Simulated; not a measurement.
All-electron atom: Th in [Rn] 5f2 6d2 (not the ground configuration). Method: non-relativistic Kohn-Sham, PBEsol, spin-unpolarised, spherical densities, point nucleus; relativity is left out, which matters for an element this heavy; computed with a radial shooting solver on a logarithmic mesh with Libxc functionals.

X-ray form factor f0, the Fourier transform of the density (f0(0) = 90):

| sin(theta)/lambda (1/angstrom) | f0 (electrons) |
|---|---|
| 0.05 | 88.261 |
| 0.1 | 84.345 |
| 0.15 | 79.676 |
| 0.2 | 74.945 |
| 0.25 | 70.515 |
| 0.3 | 66.513 |
| 0.4 | 59.616 |
| 0.5 | 53.686 |
| 0.6 | 48.445 |
| 0.8 | 39.971 |
| 1 | 33.700 |
| 1.25 | 27.542 |
| 1.5 | 22.555 |
| 2 | 16.152 |

The run behind this took 0.19 s (wall time) on one thread (processor not recorded).
